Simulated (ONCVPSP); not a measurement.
**An all-electron radial function and its pseudo partner (Ac)**

Columns: radius, all-electron u(r) and pseudo u(r) of the 6p shell (level -29.09 eV) of actinium in the configuration [Xe] 4f14 5d10 6s2 6p6 6d1 7s0.5; PBE, scalar-relativistic, ONCV scheme, ONCVPSP 4.0.1.

| r (bohr) | all-electron | pseudo |
| --- | --- | --- |
| 0.200 | 0.1073 | 0.0142 |
| 0.400 | 0.0375 | 0.0608 |
| 0.600 | -0.4305 | 0.1470 |
| 0.800 | -0.2971 | 0.2743 |
| 1.000 | 0.1036 | 0.4308 |
| 1.200 | 0.4726 | 0.5908 |
| 1.400 | 0.7128 | 0.7238 |
| 1.600 | 0.8266 | 0.8059 |
| 1.800 | 0.8457 | 0.8278 |
| 2.000 | 0.8039 | 0.7960 |
| 2.200 | 0.7285 | 0.7267 |
| 2.400 | 0.6388 | 0.6387 |
| 2.600 | 0.5469 | 0.5468 |
| 2.800 | 0.4599 | 0.4599 |
| 3.000 | 0.3816 | 0.3816 |
| 3.200 | 0.3133 | 0.3133 |
| 3.400 | 0.2550 | 0.2550 |
| 3.600 | 0.2061 | 0.2061 |
| 3.800 | 0.1656 | 0.1656 |
| 4.000 | 0.1324 | 0.1324 |
| 4.200 | 0.1054 | 0.1054 |
| 4.400 | 0.0835 | 0.0835 |
| 4.600 | 0.0660 | 0.0660 |
| 4.800 | 0.0520 | 0.0520 |
| 5.000 | 0.0408 | 0.0408 |
| 5.200 | 0.0320 | 0.0320 |

**Question.** How many radial nodes do the two functions have?

**Answer.** The all-electron 6p function has n − l − 1 = 4 (the table is too coarse to show those close to the nucleus); the pseudo-wave has 0, since the states of the same l below it are removed with the core.

**Question.** At about which radius was the pseudo-wave matched?

**Answer.** 2.65 bohr. The columns agree to 0.0005 from 2.40 bohr on; several derivatives are matched, so the curves merge somewhat inside the radius.

**Question.** Where does each function peak?

**Answer.** Outermost all-electron maximum near 1.80 bohr, pseudo maximum near 1.80 bohr (to the table’s step).

**Question.** Is the pseudo-wave norm-conserving?

**Answer.** Yes: the ONCV scheme keeps the norm inside the radius equal to the all-electron one, which fixes the energy derivative of the logarithmic derivative at the level.

Run time: the ONCVPSP run behind this took 8.6 s of wall time on one thread (processor not recorded).
